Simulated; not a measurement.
Reaction (substitution at a C–O bond): `NCO[SiH](O)F` + `CBS` → `CBSCN` + `O[SiH](O)F`

Computed with an electronic-structure code on PBE0-D4/def2-TZVP structures; ΔE is electronic, products minus reactants. CCSD(T)/CBS is the MP2 limit (def2-TZVPP, def2-QZVPP) plus CCSD(T) − MP2 in def2-TZVPP, frozen cores. This one scheme is used for every species. DFT in def2-TZVPP. Each species was taken in one conformer, which may not be the lowest.

```tsv
level	ΔE (eV)
ωB97X-V	-0.21
B2PLYP	-0.25
```

Problem. What does CCSD(T)/CBS give? (An estimate is asked.)

Solution. The calculation gave: -0.30 eV. The listed levels differ from it by 0.09, 0.05 eV.

Largest T1 diagnostic among the species: 0.013.

In def2-TZVPP, CCSD(T) changes the Hartree–Fock value by −0.17 eV (the triples alone add −0.03 eV) and MP2 changes it by −0.25 eV.

CCSD(T)/CBS has its own doubt, a few kJ/mol and more with outer-core shells, so smaller differences from it don't rank the levels.

Wall times of runs on species here: CCSD(T)/def2-TZVPP single point (4 runs), 2.9 s to 7.4 min each. They ran on 2 to 4 threads of Arm Neoverse V1 or Arm Neoverse V2 (where recorded), plus one NVIDIA H100 GPU for one of the runs. Some shared hosts and GPUs; development build.
